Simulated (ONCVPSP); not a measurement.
Configuration tests for palladium (ONCV)

ONCVPSP 4.0.1 input, shortened (lines: element, Z, core and valence counts, functional; n l f; lmax; l rc ep ncon nbas qcut; lloc lpopt rc5 dvloc0; l nproj debl; icmod fcfact rcfact), PBEsol, scalar-relativistic:

```
  Pd 46.00    6    3  -116133      upf
    1    0    2.00
    2    0    2.00
    2    1    6.00
    3    0    2.00
    3    1    6.00
    3    2   10.00
    4    0    2.00
    4    1    6.00
    4    2   10.00
    2
    0    1.50    0.00    3    6    7.50
    1    1.45    0.00    3    7   10.90
    2    1.45    0.00    4    9    9.70
    2    5    1.45    0.00
    0    2    2.00
    1    1    2.10
    2    0    2.40
    0    0.00    0.00
```

In the s channel the program set the typed energies aside and used -3.133, 0.250 Ha.

Energies are relative to the spin-unpolarised reference configuration 4s2 4p6 4d10; without spin polarisation the order of configurations can differ from experiment. Not all tests gave a result: 1 of 4 tests not solved or not reliable.

```
valence configuration  charge  ΔE all-electron (eV)  error AE − PS (meV)
          4s2 4p6 4d9      +1                 9.121                  0.0
          4s2 4p6 4d8      +2                29.939                 -1.1
         4s2 4p5 4d10      +1                57.113                  -45
```

Levels in the configuration 4s2 4p6 4d9:

```json
{"level": "4s", "all-electron (eV)": "-96.597", "pseudo (eV)": "-96.588"}
{"level": "4p", "all-electron (eV)": "-62.410", "pseudo (eV)": "-62.408"}
{"level": "4d", "all-electron (eV)": "-14.618", "pseudo (eV)": "-14.618"}
```

Time and hardware: the ONCVPSP run behind this took 2.5 s (wall time) on one thread (processor not recorded).
